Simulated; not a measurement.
Reaction (formal exchange of groups at the Al–B bond): `C=N[BH][AlH][NH2]` + `C#C` → `C#[C][AlH][NH2]` + `BN=C`

Calculated with an electronic-structure code (gas phase, PBE0-D4/def2-TZVP geometries, no zero-point term in ΔE). CCSD(T)/CBS adds triple-zeta CCSD(T) − MP2 to the extrapolated MP2 energy (def2 sets, frozen cores). This one scheme is used for every species. DFT in def2-TZVPP. One conformer a species, not always the lowest.

```csv
level,ΔE (kJ/mol),difference from CCSD(T)/CBS
LDA (SPW92),-60.0,20.5
revPBE-D4,-65.1,15.4
r2SCAN-D4,-76.8,3.7
r2SCAN0-D4,-80.8,-0.3
ωB97M-V,-84.3,-3.8
PBE,-65.9,14.6
BLYP,-77.3,3.2
r2SCAN0,-81.7,-1.2
MP2/def2-SVP,-85.7,-5.2
CCSD(T)/def2-TZVPP,-81.9,-1.4
CCSD(T)/CBS,-80.5,0
```

Largest T1 diagnostic among the species: 0.017.

From BLYP to BHLYP (50 % exact exchange), in def2-TZVPP and without D4, ΔE moves by −13.5 kJ/mol. In def2-TZVPP, CCSD(T) changes the Hartree–Fock value by +22.6 kJ/mol (the triples alone add +3.1 kJ/mol) and MP2 changes it by +16.1 kJ/mol. Leaving LDA and LC-ωPBE aside and taking each functional with its dispersion term where it has one, the values, not all of them listed here, spread over 24.2 kJ/mol, from BHLYP-D4 to PBE-D4. LDA lies +5.9 kJ/mol from PBE without D4.

CCSD(T)/CBS has its own doubt, a few kJ/mol and more with outer-core shells, so smaller differences from it don't rank the levels.

Wall times of runs on species here (4 to 11 atoms): revPBE-D4/def2-TZVPP single point (4 runs), 0.3 to 1.9 s each; BHLYP-D4/def2-TZVPP single point (4 runs), 0.4 to 2.5 s each; B97M-V/def2-TZVPP single point (4 runs), 0.85 to 8.5 s each; PBE0-D4/def2-TZVP vibrational analysis (4 runs), 6 s to 1.9 min each. They ran on 2 to 4 threads of Arm Neoverse V1 (where recorded). Some hosts were shared, and the program was a development build.
